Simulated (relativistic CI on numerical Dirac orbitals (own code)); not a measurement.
**Forbidden transitions in Rn48+**

Calculated at this level of theory: Dirac-Coulomb-Breit CI, KLI orbitals optimised for each configuration, a model potential for QED, unscaled Slater integrals (own radial code, finite nucleus).

Configurations in the expansion (outside the closed core [Ar] 3d10): 4s2 4p6 4d2, 4s2 4p6 4d 4f, 4s2 4p5 4d3, 4s2 4p5 4d2 4f, 4s 4p6 4d3, 4s 4p6 4d2 4f, 4s2 4p6 4d 5s, 4s2 4p6 4f 5s, 4s2 4p6 4d 5p, 4s2 4p6 4f2, 4s2 4p5 4f3, 4s 4p6 4f3, 4s2 4p6 4f 5p, 4s2 4p5 4f2 5p, 4s 4p6 4f2 5p. Double excitations out of closed p, d and f shells are left out; levels of such configurations are missing from the list, as are those of other unlisted configurations, and high levels can miss mixing partners.

| λ vac (Å) | Lower | Upper | Type | A (s⁻¹) | gf | Branching (%) |
| --- | --- | --- | --- | --- | --- | --- |
| 59.443 | 4s2 4p5 4d3 3G°_5 [45] | 4s2 4p5 4d3 3I°_6 [137] | M1 | 2.05e+06 | 1.41e-05 | 2.5 |
| 59.590 | 4s2 4p5 4d3 3I°_7 [46] | 4s2 4p5 4d3 3I°_6 [137] | M1 | 4.46e+07 | 3.09e-04 | 53.7 |
| 60.683 | 4s2 4p5 4d3 3P°_1 [44] | 4s2 4p5 4d3 3P°_0 [131] | M1 | 1.46e+07 | 8.06e-06 | 18.2 |
| 61.672 | 4s2 4p5 4d3 3H°_6 [53] | 4s2 4p5 4d3 3I°_6 [137] | E2 | 1.90e+06 | 1.41e-05 | 2.3 |
| 61.672 | 4s2 4p5 4d3 3H°_6 [53] | 4s2 4p5 4d3 3I°_6 [137] | M1 | 2.26e+07 | 1.68e-04 | 27.2 |
| 63.103 | 4s2 4p5 4d3 3D°_1 [52] | 4s2 4p5 4d3 3P°_0 [131] | M1 | 2.91e+07 | 1.74e-05 | 36.3 |
| 64.084 | 4s2 4p5 4d3 3G°_5 [60] | 4s2 4p5 4d3 3I°_6 [137] | M1 | 1.68e+06 | 1.34e-05 | 2.0 |
| 66.742 | 4s2 4p6 4d 4f 3H°_5 [65] | 4s2 4p5 4d3 3I°_6 [137] | M1 | 2.91e+06 | 2.53e-05 | 3.5 |
| 71.490 | 4s2 4p5 4d3 3D°_1 [74] | 4s2 4p5 4d3 3P°_0 [131] | M1 | 8.34e+06 | 6.39e-06 | 10.4 |
| 229.39 | 4s2 4p6 4d2 3P_1 [5] | 4s2 4p6 4d2 1S_0 [9] | M1 | 1.35e+06 | 1.06e-05 | 99.5 |
| 273.84 | 4s2 4p6 4d2 3F_2 [1] | 4s2 4p6 4d2 3P_2 [4] | M1 | 3.05e+05 | 1.71e-05 | 99.6 |
| 279.34 | 4s2 4p6 4d2 3F_3 [3] | 4s2 4p6 4d2 3F_4 [7] | M1 | 6.57e+05 | 6.92e-05 | 77.7 |
| 282.60 | 4s2 4p5 4d3 5G°_5 [38] | 4s2 4p5 4d3 3H°_6 [77] | M1 | 4.50e+05 | 7.01e-05 | 39.9 |
| 286.16 | 4s2 4p6 4d2 3P_2 [4] | 4s2 4p6 4d2 1D_2 [8] | M1 | 5.32e+05 | 3.27e-05 | 59.5 |
| 293.65 | 4s2 4p5 4d3 3H°_6 [23] | 4s2 4p5 4d3 3I°_7 [46] | M1 | 2.22e+05 | 4.31e-05 | 99.8 |
| 301.73 | 4s2 4p5 4d3 5G°_6 [40] | 4s2 4p5 4d3 3H°_6 [77] | M1 | 4.50e+05 | 7.99e-05 | 40.0 |
| 307.68 | 4s2 4p6 4d2 3F_2 [1] | 4s2 4p6 4d2 3F_3 [3] | M1 | 6.35e+05 | 6.31e-05 | 100.0 |
| 324.71 | 4s2 4p5 4d3 3H°_6 [23] | 4s2 4p5 4d3 5G°_6 [40] | M1 | 3.74e+05 | 7.69e-05 | 66.3 |
| 331.14 | 4s2 4p6 4d2 1G_4 [6] | 4s2 4p6 4d2 3F_4 [7] | M1 | 1.88e+05 | 2.78e-05 | 22.2 |
| 346.44 | 4s2 4p6 4d2 3P_0 [2] | 4s2 4p6 4d2 3P_1 [5] | M1 | 2.98e+05 | 1.61e-05 | 87.2 |

Terms are leading LS components. Brackets give the number of a level in order of energy, since labels repeat. The list gives strong lines, with weight on those to low levels, among the lowest 200 of 1718 levels, so that lines to higher ones, which can be the strongest, are missing. Levels whose partners in the same complex of configurations lie outside the list can be far off, and so can their lines. Rates are taken at the computed energies, electric ones in the length gauge.

At this charge energies of transitions that change n are usually good to better than 1 %, and those within a shell (Δn = 0) to a few per cent.

LS names give the leading component of a level, which can be under half, so a name can repeat, a term be missing and a line seem to break the LS rules.

Run time: the run behind this took 2 s on one thread of Intel Xeon Platinum 8259CL (Skylake/Cascade Lake). The host was shared, so the time is rough.
